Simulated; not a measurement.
`CB(Cl)[SiH2]O` + NH₃ → `CB(N)Cl` + silanol  (cleavage of the B–Si bond)

Isolated molecules relaxed with PBE0-D4/def2-TZVP; ΔE leaves out vibrations. CBS: MP2 limit from def2 TZ/QZ plus the TZ coupled-cluster correction, frozen cores. This one scheme is used for every species. Functionals use def2-TZVPP. B3LYP here is the variant with VWN-RPA as its local correlation; programs differ in this. Each species was taken in one conformer, which may not be the lowest.

`CB(Cl)[SiH2]O`:

Z-matrix (Å, degrees):
```
C
B 1 1.552
H 1 1.092 2 114.4
H 1 1.101 2 106.7 3 118.3
H 1 1.093 2 112.2 3 -126.5
Cl 2 1.762 1 119.4 3 -20.2
Si 2 2.024 1 126.0 3 161.7
O 7 1.657 2 114.2 1 -4.6
H 7 1.495 2 108.5 1 119.5
H 7 1.486 2 109.4 1 -122.4
H 8 0.957 7 117.6 2 71.0
```

NH₃:

Z-matrix (Å, degrees):
```
N
H 1 1.013
H 1 1.013 2 107.1
H 1 1.013 2 107.1 3 -114.5
```

`CB(N)Cl`:

Z-matrix (Å, degrees):
```
C
B 1 1.563
H 1 1.094 2 110.4
H 1 1.093 2 113.2 3 -121.5
H 1 1.094 2 110.4 3 117.0
N 2 1.389 1 124.0 3 121.5
Cl 2 1.786 1 119.1 3 -58.5
H 6 1.005 2 123.0 1 180.0
H 6 1.005 2 122.4 1 0.0
```

`O[SiH3]`:

Cartesian coordinates in Å:
```
O 1.277 -0.072 -0.084
Si -0.351 -0.060 0.172
H 1.606 0.331 -0.888
H -0.888 1.327 0.235
H -0.563 -0.741 1.469
H -1.081 -0.785 -0.905
```

CCSD(T)/CBS gives -151.7 kJ/mol.

(1) Another level gave -158.8 kJ/mol. Which?
A. PBE/def2-TZVPP
B. r2SCAN-D4/def2-TZVPP
C. HF/def2-TZVPP
D. B3LYP/def2-TZVPP

Largest T1 diagnostic among the species: 0.012.

## Answers

(1) D. B3LYP -158.8, r2SCAN-D4 -152.6, HF/def2-TZVPP -170.6, PBE -145.1 kJ/mol.

From PBE to PBE0 (25 % exact exchange), in def2-TZVPP and without D4, ΔE moves by −5.9 kJ/mol. The D4 term adds +4.8 kJ/mol with B3LYP and +3.0 kJ/mol with PBE0; it sums over pairs of atoms, weighted by their polarisabilities, and B3LYP, whose exchange is more repulsive, gets the larger term. In def2-TZVPP, CCSD(T) changes the Hartree–Fock value by +16.4 kJ/mol (the triples alone add +2.3 kJ/mol) and MP2 changes it by +10.2 kJ/mol.

CCSD(T)/CBS has its own doubt, a few kJ/mol and more with outer-core shells, so smaller differences from it don't rank the levels.

Wall-clock times of runs on species here (4 to 11 atoms): PBE0-D4/def2-TZVPP single point (4 runs), 0.46 to 2.9 s each on 2 to 4 threads; r2SCAN-D4/def2-TZVPP single point (4 runs), 1.4 to 4.4 s each on 2 to 4 threads; CCSD(T)/def2-TZVPP single point (4 runs), 1.6 s to 2.2 min each on 2 to 4 threads, plus one NVIDIA H100 GPU for one of the runs; PBE0-D4/def2-TZVP relaxation (4 runs), 2.4 to 40 s each on 2 to 4 threads; PBE0-D4/def2-TZVP vibrational analysis (3 runs), 7.5 to 91 s each on 2 threads. They ran on AMD EPYC 7R13 or Arm Neoverse V2 (where recorded). Some hosts and some GPUs were shared, and the program was a development build.
